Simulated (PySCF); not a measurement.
SMILES Oc1cc[c]cc1 (C6H5O), doublet (B3LYP/def2-SVP optimised geometry):

```
12

O      1.872    -0.039     0.000
C      0.513     0.011     0.000
C     -0.180    -1.212     0.000
C     -1.582    -1.224     0.000
C     -2.229    -0.003     0.000
C     -1.600     1.224     0.000
C     -0.194     1.224     0.000
H      2.229     0.858     0.000
H      0.395    -2.140     0.000
H     -2.125    -2.173     0.000
H     -2.151     2.168     0.000
H      0.353     2.173     0.000
```

Level of theory: unrestricted B3LYP/def2-TZVP (PySCF).

What are the frontier orbital energies (α orbitals alone; a β orbital can be the lowest empty one) and the dipole moment?

HOMO-2 -7.29 eV, HOMO-1 -6.85 eV, HOMO -6.48 eV, LUMO -0.73 eV, LUMO+1 -0.11 eV; dipole moment 1.58 D.

On the same geometry unrestricted PBE/def2-TZVP (PySCF) gives HOMO-2 -6.49 eV, HOMO-1 -5.63 eV, HOMO -5.62 eV, LUMO -1.42 eV, LUMO+1 -0.83 eV; dipole moment 1.67 D.

Meta-Löwdin charges at B3LYP/def2-TZVP: O1 -0.47, C2 0.22, C3 -0.15, C4 -0.12, C5 -0.04, C6 -0.12, C7 -0.17, H8 0.35, H9 0.13, H10 0.13, H11 0.13, H12 0.11.
